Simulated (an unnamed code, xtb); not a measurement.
One start relaxed at several levels (xtb for GFN2-xTB, else the unnamed code in def2-TZVP; the unnamed code runs restricted): SiGeBr2, start arrangement: both ligands on one centre, atom Si1.

```xyz
4

Si     0.0000     0.0000     0.0000
Ge     0.7138     1.5132     1.5927
Br    -0.4625     0.7151    -2.1473
Br    -0.2513    -2.2283     0.5545
```
Charge 0, spin multiplicity 1.

Bonds are judged by distance (1.2 times the sum of covalent radii, 1.32 for bridging hydrogen, 1.5 where pieces are held stiffly; atoms across a flat four-ring of two O, N, S or halogen bridges, and doubly bridged s-block atoms, are not joined).

```tsv
level	first stationary point	lowering from it (kcal/mol)	final structure	point group	Br–Si bonds (Å)	Ge–Si bonds (Å)	lowest mode (cm⁻¹)	rough cost (core-s, shared machine)
GFN2-xTB	not proven a minimum (small imaginary modes left: 11i cm⁻¹)	0.0	network as at the start; planar, 3 bonds (2 Br with 1 neighbour, 1 Ge with 1 neighbour, 1 Si with 3 neighbours)	C2v	2.274	2.252	11i	-
PBE0-D3(BJ)	minimum	0.0	network as at the start; planar, 3 bonds (2 Br with 1 neighbour, 1 Ge with 1 neighbour, 1 Si with 3 neighbours)	C2v	2.212	2.271	34	200
```

GFN2-xTB: Another start of this set ends 34.0 kcal/mol lower at this level (three-dimensional, 4 bonds (1 Br with 1 neighbour, 1 Br with 2 neighbours, 1 Ge with 3 neighbours, 1 Si with 2 neighbours); C1).
PBE0-D3(BJ): Another start of this set ends 18.0 kcal/mol lower at this level (three-dimensional, 5 bonds (2 Br with 2 neighbours, 1 Ge with 3 neighbours, 1 Si with 3 neighbours); Cs).
